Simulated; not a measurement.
The numbers below are computed, except where a source is named.
Lr60+, 43 electrons, occupied as [Kr] 4d7.

Level of theory: Dirac Kohn-Sham, PBE, spin-unpolarised, spherical densities, point nucleus; open shells are shared between the two j in proportion to 2j + 1 (a radial shooting solver on a logarithmic mesh with Libxc functionals).

Energy parts (eV):
total: -950940.66
kinetic: 1288684.89
electron-nucleus: -2405748.92
Hartree: 178437.23
exchange-correlation: -12313.86

Orbitals (lengths in bohr, moments of r in powers of bohr; r(max) is where P^2 peaks; r(90%) holds 90 % of the orbital's charge):
| orbital | occ. | eigenvalue (eV) | r(90%) | r(max) | <1/r> | <r> | small-component weight |
|---|---|---|---|---|---|---|---|
| 1s1/2 | 2 | -157243.2 | 0.0214 | 0.006450 | 154.8 | 0.01138 | 1.68e-01 |
| 2s1/2 | 2 | -33439.65 | 0.0750 | 0.04031 | 40.23 | 0.04687 | 4.06e-02 |
| 2p1/2 | 2 | -32443.15 | 0.0643 | 0.02769 | 39.98 | 0.03729 | 4.07e-02 |
| 2p3/2 | 4 | -25592.60 | 0.0800 | 0.03819 | 26.02 | 0.04915 | 3.25e-02 |
| 3s1/2 | 2 | -11151.31 | 0.181 | 0.1144 | 14.49 | 0.1220 | 1.44e-02 |
| 3p1/2 | 2 | -10714.57 | 0.173 | 0.1051 | 14.33 | 0.1138 | 1.43e-02 |
| 3p3/2 | 4 | -9052.971 | 0.201 | 0.1253 | 10.63 | 0.1341 | 1.20e-02 |
| 3d3/2 | 4 | -8422.246 | 0.178 | 0.09537 | 10.50 | 0.1148 | 1.18e-02 |
| 3d5/2 | 6 | -8109.590 | 0.185 | 0.1005 | 9.860 | 0.1205 | 1.13e-02 |
| 4s1/2 | 2 | -5088.988 | 0.354 | 0.2450 | 6.688 | 0.2484 | 6.27e-03 |
| 4p1/2 | 2 | -4891.940 | 0.351 | 0.2393 | 6.579 | 0.2435 | 6.17e-03 |
| 4p3/2 | 4 | -4345.481 | 0.392 | 0.2717 | 5.296 | 0.2742 | 5.38e-03 |
| 4d3/2 | 2.8 | -4060.556 | 0.382 | 0.2550 | 5.168 | 0.2613 | 5.18e-03 |
| 4d5/2 | 4.2 | -3956.867 | 0.392 | 0.2633 | 4.941 | 0.2692 | 5.01e-03 |

The highest occupied level is 4d5/2 at -3956.9 eV. The density falls to 0.001 e/bohr^3 at r = 0.76 bohr. Summed over all electrons, <r^2> = 1.517 bohr^2, which gives a Langevin (diamagnetic) susceptibility term of -1.2 x 10^-6 cm^3/mol.

Cost: the run behind this needed 0.1 s of wall time on one thread (processor not recorded).
